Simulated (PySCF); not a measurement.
H4F2Ga2, singlet, at a GFN2-xTB geometry (such geometries of metal compounds can be far from the true shape).

The PySCF input:
```python
from pyscf import gto, scf

mol = gto.M(
    atom='''
Ga    1.56446201    0.01320108    0.00068489
Ga   -1.56446201   -0.01320108   -0.00068489
F    -0.01047728    1.24119614    0.00902794
H     2.15845771    0.00795785    1.41089961
H     2.15951905    0.02847765   -1.40900930
F     0.01047728   -1.24119614   -0.00902794
H    -2.15951905   -0.02847765    1.40900930
H    -2.15845771   -0.00795785   -1.41089961
''',
    basis='sto-3g',
    verbose=4,
)

mf = scf.RHF(mol)
mf.kernel()
```

Problem. What does this run give for the dipole moment, HOMO-LUMO gap, Mulliken (on the basis functions themselves) charges in atom order?

Solution. 
| Property | Result |
|---|---|
| dipole moment | 0.00 D |
| HOMO-LUMO gap | 13.40 eV |
| Mulliken (on the basis functions themselves) charges in atom order | Ga1 0.50, Ga2 0.50, F3 -0.26, H4 -0.12, H5 -0.12, F6 -0.26, H7 -0.12, H8 -0.12 |
